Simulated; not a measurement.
Reactions of C4H6Si, SMILES `C#CC(=C)[SiH3]`.

Program: an electronic-structure code. Geometries: PBE0-D4/def2-TZVP. ΔE: electronic, gas phase. CCSD(T)/CBS adds triple-zeta CCSD(T) − MP2 to the extrapolated MP2 energy (def2 sets, frozen cores). This one scheme is used for every species. DFT in def2-TZVPP. B3LYP here is the variant with VWN-RPA as its local correlation; programs differ in this. Elements past krypton have def2 core potentials. For Sb outer-core shells are correlated without core-valence functions, which leaves a few kJ/mol of doubt a bond. Each species was taken in one conformer, which may not be the lowest.

```json
{"reaction": "`C#CC(=C)[SiH3]` → `C=C1[SiH2]C1=C`", "ωB97X-V (kcal/mol)": "8.6", "CCSD/CBS(def2) (kcal/mol)": "11.9", "r2SCAN-D4 (kcal/mol)": "5.3", "B3LYP-D4 (kcal/mol)": "9.2"}
{"reaction": "`C#CC(=C)[SiH3]` + `NC(N)O` → `NC(O)N[SiH3]` + `C#CC=C`", "ωB97X-V (kcal/mol)": "-11.1", "CCSD/CBS(def2) (kcal/mol)": "-11.2", "r2SCAN-D4 (kcal/mol)": "-10.5", "B3LYP-D4 (kcal/mol)": "-10.9"}
{"reaction": "`C#CC(=C)[SiH3]` + `CC(N)=O` → `C#CNC(C)=O` + `C=C[SiH3]`", "ωB97X-V (kcal/mol)": "14.1", "CCSD/CBS(def2) (kcal/mol)": "15.1", "r2SCAN-D4 (kcal/mol)": "15.6", "B3LYP-D4 (kcal/mol)": "15.1"}
{"reaction": "`C#CC(=C)[SiH3]` + `BS` → `BSC(=C)[SiH3]` + `C#C`", "ωB97X-V (kcal/mol)": "6.9", "CCSD/CBS(def2) (kcal/mol)": "6.5", "r2SCAN-D4 (kcal/mol)": "7.9", "B3LYP-D4 (kcal/mol)": "7.8"}
{"reaction": "`C#CC(=C)[SiH3]` + `[NH2][SbH2]` → `[SiH3][NH][SbH2]` + `C#CC=C`", "ωB97X-V (kcal/mol)": "-13.2", "CCSD/CBS(def2) (kcal/mol)": "-14.1", "r2SCAN-D4 (kcal/mol)": "-12.5", "B3LYP-D4 (kcal/mol)": "-13.2"}
{"reaction": "`C#CC(=C)[SiH3]` → `C#CC=C` + `[SiH2]`", "ωB97X-V (kcal/mol)": "58.9", "CCSD/CBS(def2) (kcal/mol)": "55.3", "r2SCAN-D4 (kcal/mol)": "61.3", "B3LYP-D4 (kcal/mol)": "55.7"}
{"reaction": "`C#CC(=C)[SiH3]` + `CN[SiH2]F` → `CN([SiH3])[SiH2]F` + `C#CC=C`", "ωB97X-V (kcal/mol)": "-11.5", "CCSD/CBS(def2) (kcal/mol)": "-12.1", "r2SCAN-D4 (kcal/mol)": "-11.1", "B3LYP-D4 (kcal/mol)": "-11.3"}
{"reaction": "`C#CC(=C)[SiH3]` + `NBO` → `OBN[SiH3]` + `C#CC=C`", "ωB97X-V (kcal/mol)": "-10.5", "CCSD/CBS(def2) (kcal/mol)": "-11.3", "r2SCAN-D4 (kcal/mol)": "-10.0", "B3LYP-D4 (kcal/mol)": "-10.1"}
{"reaction": "`C#CC(=C)[SiH3]` → `C#C/C=C\\[SiH3]`", "ωB97X-V (kcal/mol)": "0.6", "CCSD/CBS(def2) (kcal/mol)": "0.7", "r2SCAN-D4 (kcal/mol)": "0.3", "B3LYP-D4 (kcal/mol)": "0.6"}
```

(1) Give the CCSD(T)/CBS values in the same order. (An estimate is asked.)

Largest T1 diagnostic: 0.015, for `BS`.

Results:

(1) The calculation gave: 10.8, -10.7, 15.6, 5.8, -13.6, 56.7, -11.9, -10.7, 0.6 kcal/mol.

Wall-clock times of runs on species here (3 to 13 atoms): PBE0-D4/def2-TZVPP single point (19 runs), 0.25 to 4.2 s each on 2 to 4 threads; B3LYP-D4/def2-TZVPP single point (19 runs), 0.3 to 7 s each on 2 to 4 threads; r2SCAN-D4/def2-TZVPP single point (19 runs), 0.55 to 7.5 s each on 2 to 4 threads; PBE0-D4/def2-TZVP relaxation (19 runs), 1.3 to 44 s each on 2 to 4 threads; CCSD(T)/def2-TZVPP single point (19 runs), 0.35 s to 4.5 min each on 2 to 4 threads, plus one NVIDIA H100 GPU for one of the runs; PBE0-D4/def2-TZVP vibrational analysis (13 runs), 0.9 s to 3.2 min each on 2 to 4 threads. They ran on various AMD EPYC, Arm Neoverse and Intel Xeon processors (where recorded). Some hosts and some GPUs were shared with other jobs. The program was a development build.
